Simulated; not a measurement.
def2 core potentials replace the inner electrons of Te.

B3LYP has the VWN-RPA correlation part, as in Gaussian. 

## CHF3OTe, SMILES `O[Te]C(F)(F)F` (H–O–Te–C torsion 85°) (charge 0, multiplicity 1)

The numbers are results of an electronic-structure code with B3LYP-D3(BJ)/def2-TZVP // B3LYP-D3(BJ)/def2-SVP, not measurements.

The HOMO is -6.69 eV and the dipole moment is 2.10 D. The LUMO is -2.60 eV and the HOMO–LUMO gap comes out as 4.09 eV. The vertical ionisation energy (Delta-SCF) is 9.19 eV, the adiabatic ionisation energy (no zero-point term) is 8.81 eV and the hole reorganisation energy (four-point) is 0.810 eV. The total energy is -681.7509 Ha.

```xyz
7

O      1.8501    -0.8123    -0.6262
Te     0.6205    -1.0761     0.9367
C     -0.9479     0.2576     0.1439
F     -0.4806     1.4882    -0.0926
F     -1.4912    -0.1903    -0.9875
F     -1.9139     0.3418     1.0727
H      2.3633    -0.0089    -0.4471
```
Charge 0, spin multiplicity 1.
